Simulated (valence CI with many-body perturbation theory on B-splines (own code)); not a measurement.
Level structure of Sg3+

Level of theory: relativistic CI+MBPT: three valence electrons over a frozen Dirac-Fock core [Rn] 5f14, radial functions for each j: 7 s, 7 p, 8 d, 6 f, 4 g, 1 h, with the one-electron correlation potential Σ1 (screened to all orders), the two-electron term Σ2, the three-electron term Σ3, Breit, model QED; selected single and double excitations, second order for the rest, scaled by the run's own slope (own B-spline code, finite nucleus).

No measured spectrum was set against this ion. As an estimate, terms of the open shell hold to 2 to 4 % of their energy, and close levels can change places; different configurations can be misplaced against each other by 1,000 to 8,000 cm⁻¹. Only levels of the ground parity were solved; by the run's estimate the other parity begins above the list, which can be wrong where configurations are misplaced.

Levels 1 to 33 of 33, with energies above the lowest level, 6d³ ⁴F_3/2. "Leading %" is the weight of the configuration and term that name the level; weights of strongly mixed levels are sums over their largest components and can fall short, so below about 35 % the name and the second component can differ from the true leading terms, or belong to a minority configuration. Lifetimes count E1, E2, E3, M1 and M2 decay at the calculated energies, and are blank where another channel may lead or the interval is too uncertain; long ones can be off by a factor of two.

```csv
No.,Configuration,Term,J,E (cm⁻¹),Leading %,Second component,Lifetime
1,6d³,⁴F,3/2,0.0,47,26 % 6d³ ²D,
2,6d²7s,⁴F,3/2,5245,76,14 % 6d³ ⁴F,261 s
3,6d²7s,⁴F,5/2,7331,55,17 % 6d²7s ²D,244 ms
4,6d³,⁴F,5/2,10255,81,9 % 6d²7s ⁴F,51.2 ms
5,6d³,²P,3/2,12563,30,27 % 6d³ ⁴F,45.9 ms
6,6d³,²P,1/2,13200,50,21 % 6d²7s ²P,192 ms
7,6d³,⁴F,7/2,14675,56,31 % 6d³ ²G,469 ms
8,6d³,²G,9/2,16453,42,27 % 6d³ ⁴F,12.0 s
9,6d²7s,⁴F,7/2,17464,89,5 % 6d³ ⁴F,34.5 ms
10,6d²7s,⁴F,5/2,19679,32,21 % 6d²7s ²D,42.6 ms
11,6d7s²,²D,3/2,19821,45,15 % 6d³ ⁴P,121 ms
12,6d²7s,⁴P,1/2,20018,78,10 % 6d³ ⁴P,210 ms
13,6d³,²G,7/2,23897,48,34 % 6d³ ⁴F,23.0 ms
14,6d²7s,⁴F,9/2,24403,77,17 % 6d²7s ²G,137 ms
15,6d²7s,²F,5/2,25326,49,20 % 6d²7s ⁴P,29.6 ms
16,6d³,⁴P,1/2,25605,66,15 % 6d²7s ²P,28.9 ms
17,6d²7s,⁴P,3/2,25888,91,4 % 6d7s² ²D,75.7 ms
18,6d³,²H,9/2,27220,50,49 % 6d³ ⁴F,29.2 ms
19,6d³,⁴P,5/2,27294,72,11 % 6d³ ²D,40.9 ms
20,6d³,⁴P,3/2,29183,47,17 % 6d7s² ²D,36.9 ms
21,6d²7s,²F,7/2,29851,38,33 % 6d³ ²F,55.3 ms
22,6d²7s,⁴P,5/2,32873,49,20 % 6d³ ²D,34.7 ms
23,6d³,²H,11/2,33679,99,,59.6 ms
24,6d²7s,²G,9/2,35755,46,18 % 6d²7s ⁴F,21.3 ms
25,6d³,²D,3/2,37190,55,23 % 6d²7s ²P,8.02 ms
26,6d³,²D,5/2,37630,47,30 % 6d7s² ²D,24.2 ms
27,6d²7s,²D,3/2,39122,51,15 % 6d³ ²P,12.6 ms
28,6d²7s,²G,7/2,41141,55,23 % 6d³ ²F,25.2 ms
29,6d³,²F,5/2,42207,46,24 % 6d³ ²D,15.5 ms
30,6d³,²G,9/2,44896,44,31 % 6d²7s ²G,10.5 ms
31,6d²7s,²P,1/2,47650,44,31 % 6d³ ²P,10.8 ms
32,6d²7s,²D,5/2,48571,37,24 % 6d7s² ²D,11.6 ms
33,6d²7s,²F,7/2,48667,52,36 % 6d³ ²F,11.7 ms
```

Names give the largest LS component (configuration and term), which can be under half, so a name can repeat, a term be missing and a line seem to break the LS rules; names also repeat where a configuration has a term twice.

The ionisation energy to 6d² ³F2 of the next ion comes out as 35.529 eV (NIST: 35.5 ± 0.5 eV (semi-empirical)). All 33 levels together are meant to be complete up to 49603 cm⁻¹.

Run time: the run behind this took 83 s of wall time on one thread of Arm Neoverse V2. The host was shared with other jobs, which can slow a run.
